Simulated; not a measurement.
All-electron atom: Fr73+ in [Ne] 3s2 3p2. Calculated with a radial shooting solver on a logarithmic mesh with Libxc functionals: scalar-relativistic Kohn-Sham, PBEsol, spin-unpolarised, spherical densities, finite nucleus; Fermi nuclear charge, rms radius 5.6951 fm.

Normalised radial functions P(r) = r R(r), r in bohr:

r	1s
0.0008839	2.4209
0.0009887	2.6171
0.001097	2.8107
0.001227	3.0315
0.001362	3.2481
0.001511	3.4756
0.00169	3.7323
0.001875	3.9811
0.002081	4.2389
0.002327	4.5252
0.002582	4.7974
0.002865	5.0736
0.003205	5.3727
0.003556	5.6486
0.003977	5.9392
0.004413	6.1985
0.004897	6.4425
0.005477	6.6816
0.006078	6.8750
0.006744	7.0339
0.007543	7.1585
0.00837	7.2233
0.009287	7.2321
0.01039	7.1716
0.01153	7.0451
0.01289	6.8287
0.01431	6.5518
0.01587	6.2033
0.01775	5.7529
0.0197	5.2733
0.02186	4.7463
0.02445	4.1426
0.02713	3.5665
0.03035	2.9512
0.03367	2.4047
0.03736	1.8994
0.04179	1.4176
0.04637	1.0382
0.05145	0.7286
0.05755	0.4720
0.06386	0.2985
0.07085	0.1781
0.07925	0.0950
0.08794	0.0491
0.09836	0.0221
0.1091	0.0096
0.1211	0.0038
0.1355	0.0012
0.1503	0.0004
0.1668	0.0001
0.1865	0.0000
0.207	0.0000
0.2297	0.0000
0.2569	0.0000
0.285	0.0000
0.3188	0.0000
0.3538	0.0000
0.3925	0.0000
0.4391	0.0000
0.4872	0.0000

1s: eigenvalue -107973 eV, 0 radial nodes, <r> = 0.0148 bohr, 90 % of the charge inside 0.0273 bohr.

Cost: the run behind this took 0.06 s of wall time on one thread (processor not recorded).
